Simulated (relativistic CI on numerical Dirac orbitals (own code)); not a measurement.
## Forbidden transitions in Cn60+

These numbers are calculated, not measured: Dirac-Coulomb-Breit CI, separate exchange-only KLI orbitals for each configuration, model QED, unscaled Slater integrals (own radial code, finite nucleus).

CI space (outside the closed core [Ar] 3d10): 4s²4p⁶4d¹⁰4f⁶, 4s²4p⁶4d⁹4f⁷, 4s²4p⁶4d¹⁰4f⁵5s, 4s²4p⁵4d¹⁰4f⁷, 4s²4p⁶4d¹⁰4f⁴5s², 4s²4p⁶4d¹⁰4f⁵5p, 4s²4p⁶4d¹⁰4f⁴5s5p, 4p⁶4d¹⁰4f⁸, 4s²4p⁵4d¹⁰4f⁵5s². Levels of other configurations are missing.

```tsv
λ vac (Å)	Lower	Upper	Type	A (s⁻¹)	E lower (cm⁻¹)	E upper (cm⁻¹)
222.18	4s²4p⁶4d¹⁰4f⁶ ³H6 [3]	4s²4p⁶4d¹⁰4f⁶ ³H5 [34]	M1	3.20e+04	377673	827763
228.10	4s²4p⁶4d¹⁰4f⁶ ³F3 [5]	4s²4p⁶4d¹⁰4f⁶ ³F4 [39]	M1	5.27e+04	416818	855213
229.90	4s²4p⁶4d¹⁰4f⁶ ⁵D1 [2]	4s²4p⁶4d¹⁰4f⁶ ³F2 [19]	M1	2.43e+04	296872	731847
238.82	4s²4p⁶4d¹⁰4f⁶ ³F3 [5]	4s²4p⁶4d¹⁰4f⁶ ⁵G2 [35]	M1	1.00e+05	416818	835542
246.54	4s²4p⁶4d¹⁰4f⁶ ³H6 [3]	4s²4p⁶4d¹⁰4f⁶ ³K7 [29]	M1	1.66e+04	377673	783294
251.04	4s²4p⁶4d¹⁰4f⁶ ³G4 [6]	4s²4p⁶4d¹⁰4f⁶ ³F3 [36]	M1	2.26e+04	441529	839875
258.41	4s²4p⁶4d¹⁰4f⁶ ³F3 [5]	4s²4p⁶4d¹⁰4f⁶ ³H4 [32]	M1	5.52e+04	416818	803802
258.91	4s²4p⁶4d¹⁰4f⁶ ³G4 [6]	4s²4p⁶4d¹⁰4f⁶ ³H5 [34]	M1	3.18e+04	441529	827763
261.19	4s²4p⁶4d¹⁰4f⁶ ³H5 [7]	4s²4p⁶4d¹⁰4f⁶ ³H5 [34]	M1	5.81e+04	444903	827763
270.89	4s²4p⁶4d¹⁰4f⁶ ⁵D2 [4]	4s²4p⁶4d¹⁰4f⁶ ⁵G2 [22]	M1	4.24e+05	385625	754776
276.04	4s²4p⁶4d¹⁰4f⁶ ³G4 [6]	4s²4p⁶4d¹⁰4f⁶ ³H4 [32]	M1	9.96e+04	441529	803802
278.63	4s²4p⁶4d¹⁰4f⁶ ³H5 [7]	4s²4p⁶4d¹⁰4f⁶ ³H4 [32]	M1	5.41e+05	444903	803802
278.86	4s²4p⁶4d¹⁰4f⁶ ³F3 [5]	4s²4p⁶4d¹⁰4f⁶ ⁵G3 [27]	M1	1.87e+05	416818	775416
287.03	4s²4p⁶4d¹⁰4f⁶ ³F3 [5]	4s²4p⁶4d¹⁰4f⁶ ³G4 [25]	M1	1.95e+05	416818	765210
288.83	4s²4p⁶4d¹⁰4f⁶ ⁵D2 [4]	4s²4p⁶4d¹⁰4f⁶ ³F2 [19]	M1	2.84e+05	385625	731847
289.66	4s²4p⁶4d¹⁰4f⁶ ³H6 [3]	4s²4p⁶4d¹⁰4f⁶ ³I5 [17]	M1	4.57e+05	377673	722909
292.82	4s²4p⁶4d¹⁰4f⁶ ³H5 [7]	4s²4p⁶4d¹⁰4f⁶ ⁵I6 [31]	M1	2.92e+05	444903	786409
295.89	4s²4p⁶4d¹⁰4f⁶ ³F3 [5]	4s²4p⁶4d¹⁰4f⁶ ⁵G2 [22]	M1	6.28e+05	416818	754776
298.55	4s²4p⁶4d¹⁰4f⁶ ⁵D1 [2]	4s²4p⁶4d¹⁰4f⁶ ⁵D2 [9]	M1	1.50e+06	296872	631826
299.50	4s²4p⁶4d¹⁰4f⁶ ³G4 [6]	4s²4p⁶4d¹⁰4f⁶ ⁵G3 [27]	M1	7.53e+05	441529	775416
301.00	4s²4p⁶4d¹⁰4f⁶ ³H5 [7]	4s²4p⁶4d¹⁰4f⁶ ³I6 [28]	M1	2.42e+05	444903	777126
302.19	4s²4p⁶4d¹⁰4f⁶ ³G4 [6]	4s²4p⁶4d¹⁰4f⁶ ³H5 [26]	M1	3.98e+05	441529	772448
302.98	4s²4p⁶4d¹⁰4f⁶ ³H6 [3]	4s²4p⁶4d¹⁰4f⁶ ³I5 [15]	M1	1.63e+05	377673	707727
303.55	4s²4p⁶4d¹⁰4f⁶ ³F3 [5]	4s²4p⁶4d¹⁰4f⁶ ³F3 [20]	M1	2.60e+05	416818	746255
306.16	4s²4p⁶4d¹⁰4f⁶ ⁵D1 [2]	4s²4p⁶4d¹⁰4f⁶ ⁷F0 [8]	M1	2.23e+06	296872	623501
313.77	4s²4p⁶4d¹⁰4f⁶ ³H6 [3]	4s²4p⁶4d¹⁰4f⁶ ³K7 [12]	M1	6.04e+05	377673	696380
315.76	4s²4p⁶4d¹⁰4f⁶ ³H5 [7]	4s²4p⁶4d¹⁰4f⁶ ³H6 [24]	M1	4.71e+04	444903	761601
316.85	4s²4p⁶4d¹⁰4f⁶ ⁵D2 [4]	4s²4p⁶4d¹⁰4f⁶ ⁷F1 [13]	M1	9.82e+05	385625	701231
317.43	4s²4p⁶4d¹⁰4f⁶ ³F3 [5]	4s²4p⁶4d¹⁰4f⁶ ³F2 [19]	M1	1.77e+05	416818	731847
325.44	4s²4p⁶4d¹⁰4f⁶ ³G4 [6]	4s²4p⁶4d¹⁰4f⁶ ⁵H4 [21]	M1	1.62e+05	441529	748808
329.05	4s²4p⁶4d¹⁰4f⁶ ³H5 [7]	4s²4p⁶4d¹⁰4f⁶ ⁵H4 [21]	M1	3.44e+04	444903	748808
336.85	4s²4p⁶4d¹⁰4f⁶ ³P0 [1]	4s²4p⁶4d¹⁰4f⁶ ⁵D1 [2]	M1	9.23e+05	0	296872
343.56	4s²4p⁶4d¹⁰4f⁶ ⁵D2 [4]	4s²4p⁶4d¹⁰4f⁶ ⁷F3 [11]	M1	5.46e+05	385625	676697
345.92	4s²4p⁶4d¹⁰4f⁶ ³H6 [3]	4s²4p⁶4d¹⁰4f⁶ ⁵G6 [10]	M1	8.51e+05	377673	666756
349.97	4s²4p⁶4d¹⁰4f⁶ ³F3 [5]	4s²4p⁶4d¹⁰4f⁶ ⁷F4 [14]	M1	2.91e+05	416818	702560
355.39	4s²4p⁶4d¹⁰4f⁶ ³G4 [6]	4s²4p⁶4d¹⁰4f⁶ ³I5 [17]	M1	3.88e+04	441529	722909
359.70	4s²4p⁶4d¹⁰4f⁶ ³H5 [7]	4s²4p⁶4d¹⁰4f⁶ ³I5 [17]	M1	2.75e+05	444903	722909
375.66	4s²4p⁶4d¹⁰4f⁶ ³G4 [6]	4s²4p⁶4d¹⁰4f⁶ ³I5 [15]	M1	1.23e+05	441529	707727
380.48	4s²4p⁶4d¹⁰4f⁶ ³H5 [7]	4s²4p⁶4d¹⁰4f⁶ ³I5 [15]	M1	3.53e+05	444903	707727
383.10	4s²4p⁶4d¹⁰4f⁶ ³G4 [6]	4s²4p⁶4d¹⁰4f⁶ ⁷F4 [14]	M1	3.44e+05	441529	702560
384.79	4s²4p⁶4d¹⁰4f⁶ ³F3 [5]	4s²4p⁶4d¹⁰4f⁶ ⁷F3 [11]	M1	2.59e+05	416818	676697
388.11	4s²4p⁶4d¹⁰4f⁶ ³H5 [7]	4s²4p⁶4d¹⁰4f⁶ ⁷F4 [14]	M1	5.69e+04	444903	702560
406.17	4s²4p⁶4d¹⁰4f⁶ ⁵D2 [4]	4s²4p⁶4d¹⁰4f⁶ ⁵D2 [9]	M1	1.17e+05	385625	631826
425.23	4s²4p⁶4d¹⁰4f⁶ ³G4 [6]	4s²4p⁶4d¹⁰4f⁶ ⁷F3 [11]	M1	2.77e+04	441529	676697
450.75	4s²4p⁶4d¹⁰4f⁶ ³H5 [7]	4s²4p⁶4d¹⁰4f⁶ ⁵G6 [10]	M1	3.13e+04	444903	666756
```

Terms are leading LS components. Brackets give the number of a level in order of energy, since labels repeat. The list gives strong lines, with weight on those to low levels, among the lowest 400 of 9685 levels, so that lines to higher ones, which can be the strongest, are missing. Levels whose partners in the same complex of configurations lie outside the list can be far off, and so can their lines. Rates are taken at the computed energies, electric ones in the length gauge.

At this charge energies of transitions that change n are usually good to better than 1 %, and those within a shell (Δn = 0) to a few per cent.

LS names give the leading component of a level, which can be under half, so a name can repeat, a term be missing and a line seem to break the LS rules.

The run behind this took 17 s of wall time on one thread (processor not recorded).
